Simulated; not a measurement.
A set of 12 reactions (ligand exchange), with CCSD(T)/CBS values in kJ/mol:

| reaction | ΔE |
| --- | --- |
| `F[Si](F)([SiH3])[SiH3]` + `[OH][Ge][O][SiH3]` → `[SiH3][O][Ge][O][SiH3]` + `F[SiH](F)[SiH3]` | -106.3 |
| `F[Si](F)([SiH3])[SiH3]` + `OC[SiH2]S` → `[SiH3]OC[SiH2]S` + `F[SiH](F)[SiH3]` | -95.6 |
| `C[CH2][Al]([CH3])[SH]` + H₂S → `[CH3][Al]([SH])[SH]` + `CC` | -128.2 |
| `[CH3][Zn][Se]C` + `[AsH3]` → `C[Se][AsH2]` + `[CH3][ZnH]` | 77.9 |
| `C[CH2][Al]([CH3])[SH]` + HBr → `[CH3][Al]([SH])[Br]` + `CC` | -181.6 |
| `F[Si](F)([SiH3])[SiH3]` + NH₃ → `N[Si](F)(F)[SiH3]` + SiH₄ | -85.9 |
| `[NH2][Hf]([NH2])([NH2])[OH]` + NH₃ → `[NH2][Hf]([NH2])([NH2])[NH2]` + H₂O | 69.5 |
| `C[CH2][Al]([CH3])[SH]` + H–F → `C[CH2][Al]([CH3])[F]` + H₂S | -67.2 |
| `[OH][SnH]([F])[Br]` + HCl → `[F][SnH]([Cl])[Br]` + H₂O | -59.4 |
| `[OH][SnH]([F])[Br]` + CH₃OH → `C[O][SnH]([OH])[Br]` + H–F | 26.9 |
| `[NH2][Hf]([NH2])([NH2])[OH]` + HCl → `[NH2][Hf]([NH2])([OH])[Cl]` + NH₃ | -113.3 |
| `F[Si](F)([SiH3])[SiH3]` + H–F → `F[Si](F)(F)[SiH3]` + SiH₄ | -169.4 |

Program: an electronic-structure code. Geometries: PBE0-D4/def2-TZVP. ΔE: electronic, gas phase. CBS: MP2 limit from def2 TZ/QZ plus the TZ coupled-cluster correction, frozen cores. This one scheme is used for every species. DFT in def2-TZVPP. B3LYP here is the variant with VWN-RPA as its local correlation; programs differ in this. def2 core potentials past Kr. For As, Br, Ge, Hf, Se, Sn outer-core shells are correlated without core-valence functions, which leaves a few kJ/mol of doubt a bond. Scalar relativity is left out up to krypton. One conformer a species, not always the lowest.

Question: Give the mean, mean absolute and largest difference (level minus CCSD(T)/CBS, kJ/mol) for: r2SCAN-D4, ωB97M-V, B2PLYP, PBE, PBE0, B3LYP, HF/def2-TZVPP, MP2/def2-TZVPP, SCS-MP2/def2-TZVPP, CCSD(T)/def2-TZVPP, HF/def2-QZVPP, MP2/def2-QZVPP, SCS-MP2/def2-QZVPP, HF/CBS(def2). (Estimate.)

Answer: The calculation gave: 
```json
{"level": "r2SCAN-D4", "mean": "1.3", "mean absolute": "5.4", "largest": "11.5"}
{"level": "ωB97M-V", "mean": "-0.7", "mean absolute": "4.4", "largest": "10.5"}
{"level": "B2PLYP", "mean": "-2.3", "mean absolute": "5.8", "largest": "-11.2"}
{"level": "PBE", "mean": "8.9", "mean absolute": "11.5", "largest": "31.9"}
{"level": "PBE0", "mean": "5.0", "mean absolute": "8.2", "largest": "21.1"}
{"level": "B3LYP", "mean": "-0.4", "mean absolute": "6.2", "largest": "18.5"}
{"level": "HF/def2-TZVPP", "mean": "-11.4", "mean absolute": "17.2", "largest": "-32.6"}
{"level": "MP2/def2-TZVPP", "mean": "-4.3", "mean absolute": "5.3", "largest": "-11.2"}
{"level": "SCS-MP2/def2-TZVPP", "mean": "-5.1", "mean absolute": "6.9", "largest": "-14.4"}
{"level": "CCSD(T)/def2-TZVPP", "mean": "-0.6", "mean absolute": "2.6", "largest": "-6.8"}
{"level": "HF/def2-QZVPP", "mean": "-11.9", "mean absolute": "18.0", "largest": "-35.3"}
{"level": "MP2/def2-QZVPP", "mean": "-4.1", "mean absolute": "4.6", "largest": "-10.7"}
{"level": "SCS-MP2/def2-QZVPP", "mean": "-5.0", "mean absolute": "6.1", "largest": "-13.8"}
{"level": "HF/CBS(def2)", "mean": "-12.0", "mean absolute": "18.2", "largest": "-35.7"}
```

The largest T1 diagnostic in the set is 0.015, for `[OH][Ge][O][SiH3]` (customary mark 0.02).

CCSD(T)/CBS is a level of theory with its own doubt, and the functionals carry their triple-zeta basis error, so these figures describe this set and don't rank the functionals.

Wall times of runs on species here (2 to 14 atoms): PBE0-D4/def2-TZVPP single point (31 runs), 0.15 to 7 s each on 2 to 4 threads, plus one NVIDIA H100 GPU for one of the runs; B97M-V/def2-TZVPP single point (29 runs), 0.45 to 16 s each on 2 to 4 threads, plus one NVIDIA H100 GPU for one of the runs; wB97M-V/def2-TZVPP single point (31 runs), 0.55 to 23 s each on 2 to 4 threads, plus one NVIDIA H100 GPU for one of the runs; MP2/def2-QZVPP single point (18 runs), 5.5 to 54 s each on 2 to 4 threads, plus one NVIDIA H100 GPU for 3 of the runs; PBE0-D4/def2-TZVP relaxation (31 runs), 0.6 to 93 s each on 2 to 4 threads, plus one NVIDIA H100 GPU for 4 of the runs; PBE0-D4/def2-TZVP vibrational analysis (29 runs), 0.8 s to 4.9 min each on 2 to 4 threads, plus one NVIDIA H100 GPU for 2 of the runs. They ran on various AMD EPYC, Arm Neoverse and Intel Xeon processors (where recorded). Some hosts and some GPUs were shared, so the times are rough. The program was a development build.
